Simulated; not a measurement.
`CC(C)O[SiH2]Cl` + `C[O][In]([OH])[SH]` → `C[O][In]([SH])[O]C` + `CCO[SiH2]Cl`  (substitution at a C–C bond)

Gas-phase electronic energies from the program, PBE0-D4/def2-TZVP geometries. CBS: MP2 limit from def2 TZ/QZ plus the TZ coupled-cluster correction, frozen cores. DFT in def2-TZVPP. B3LYP here is the variant with VWN-RPA as its local correlation; programs differ in this. Elements past krypton have def2 core potentials. For In outer-core shells are correlated without core-valence functions, which leaves a few kJ/mol of doubt a bond. Each species was taken in one conformer, which may not be the lowest.

CCSD(T)/CBS gives +0.83 eV.

Q: Another level gave +0.81 eV. Which?
A. CCSD(T)/def2-TZVPP
B. MP2/def2-TZVPP
C. B3LYP-D4/def2-TZVPP
D. B3LYP/def2-TZVPP

A: A. CCSD(T)/def2-TZVPP 0.81, MP2/def2-TZVPP 0.88, B3LYP-D4 0.74, B3LYP 0.69 eV.

Largest T1 diagnostic among the species: 0.016.

The D4 term adds +0.05 eV with B3LYP and +0.03 eV with PBE0; it sums over pairs of atoms, weighted by their polarisabilities, and B3LYP, whose exchange is more repulsive, gets the larger term. In def2-TZVPP, CCSD(T) changes the Hartree–Fock value by +0.14 eV (the triples alone add +0.01 eV) and MP2 changes it by +0.21 eV. From PBE to PBE0 (25 % exact exchange), in def2-TZVPP and without D4, ΔE moves by +0.03 eV.

CCSD(T)/CBS has its own doubt, a few kJ/mol and more with outer-core shells, so smaller differences from it don't rank the levels.

Wall times of runs on species here (10 to 15 atoms): PBE0-D4/def2-TZVPP single point (4 runs), 2.6 to 9.5 s each on 2 to 4 threads, plus one NVIDIA H100 GPU for 2 of the runs; PBE0-D4/def2-TZVP vibrational analysis (2 runs), 2.4 to 5.1 min each on 2 to 4 threads, plus one NVIDIA H100 GPU for one of the runs. They ran on AMD EPYC 7R13 or Arm Neoverse N1. The hosts and some GPUs were shared with other jobs. The program was a development build.
